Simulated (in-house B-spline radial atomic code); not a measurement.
Configurations of Cf3+, with energies counted from [Rn] 5f9. Computed with a radial B-spline atomic code at the basis-set limit: Dirac-Hartree-Fock, average of configuration, Fermi nucleus of rms radius 5.84348 fm. Energies include first-order Breit, QED and recoil terms.

Occupations are held fixed; configurations that lie above the ionisation limit could autoionise.

```json
{"configuration": "[Rn] 5f8 7p1", "E - E(ref) (eV)": "15.923", "highest orbital": "7p3/2", "its <r> (bohr)": "3.875"}
{"configuration": "[Xe] 4f14 5d10 5f9 6s2 6p5 6d1", "E - E(ref) (eV)": "29.871", "highest orbital": "6d5/2", "its <r> (bohr)": "2.379"}
{"configuration": "[Xe] 4f14 5d10 5f9 6s2 6p5 7s1", "E - E(ref) (eV)": "30.112", "highest orbital": "7s1/2", "its <r> (bohr)": "3.048"}
{"configuration": "[Rn] 5f8 10g1", "E - E(ref) (eV)": "35.232", "highest orbital": "10g7/2", "its <r> (bohr)": "34.81"}
{"configuration": "[Xe] 4f14 5d10 5f9 6s2 6p5 9s1", "E - E(ref) (eV)": "48.837", "highest orbital": "9s1/2", "its <r> (bohr)": "8.934"}
{"configuration": "[Xe] 4f14 5d10 5f9 5g1 6s2 6p5", "E - E(ref) (eV)": "49.324", "highest orbital": "5g7/2", "its <r> (bohr)": "6.823"}
{"configuration": "[Xe] 4f14 5d10 5f9 6s2 6p5 9g1", "E - E(ref) (eV)": "55.357", "highest orbital": "9g7/2", "its <r> (bohr)": "27.71"}
{"configuration": "[Xe] 4f14 5d9 5f9 6s2 6p6 9g1", "E - E(ref) (eV)": "166.96", "highest orbital": "9g7/2", "its <r> (bohr)": "27.7"}
```

(1) Order these further configurations by energy, lowest first.
A. [Xe] 4f14 5d9 5f9 6s2 6p6 7s1
B. [Rn] 5f8 8g1
C. [Rn] 5f8 10p1
D. [Rn] 5f8 5g1
E. [Xe] 4f14 5d10 5f9 6s2 6p5 9d1

(2) How far above the reference does [Rn] 5f8 10s1 lie?

(3) How far above the reference does [Xe] 4f14 5d10 5f9 6s2 6p5 10s1 lie?

(4) How far above the reference does [Rn] 5f8 7g1 lie?

Results:

(1) D (28.686 eV), C (31.862 eV), B (34.001 eV), E (51.954 eV), A (141.38 eV).

(2) 31.074 eV; its least bound orbital is 10s1/2 with <r> = 12.93 bohr.

(3) 51.734 eV; its least bound orbital is 10s1/2 with <r> = 12.97 bohr.

(4) 32.955 eV; its least bound orbital is 7g7/2 with <r> = 15.75 bohr.

Run times: 17 timed runs behind this took 1.7 to 12 s of wall time each (median 3.6 s), on one thread (processor not recorded).
